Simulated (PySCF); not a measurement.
Bonds to the group Y in Y-Sn(OCH3)3. All species are isolated molecules in the gas phase. Each species was relaxed from one start; no search for lower structures was made at this level. In the def2 sets, heavy atoms carry core potentials. Strings in code marks are SMILES.

The HOMO–LUMO gap from two functionals at the same geometries (PBE0-D3(BJ)/def2-SVP), both in PySCF: PBE-D3(BJ)/def2-SVP and CAM-B3LYP-D3(BJ)/def2-SVP. 

```tsv
species	PBE-D3(BJ)/def2-SVP (eV)	CAM-B3LYP-D3(BJ)/def2-SVP (eV)
Y = vinyl (`C=[CH][Sn]([O]C)([O]C)[O]C`)	4.00	9.22
Y = benzyl (`C[O][Sn]([CH2]c1ccccc1)([O]C)[O]C`)	3.81	8.21
Y = cyclopentyl	4.13	9.16
Y = but-3-enyl (`C=CC[CH2][Sn]([O]C)([O]C)[O]C`)	4.25	9.35
```

Over these rows, drawn at random from the members with no instability flagged (it was tested for open shells, ions and some series alone), PBE minus CAM-B3LYP-D3(BJ): mean -4.94 eV, from -5.22 eV to -4.40 eV.
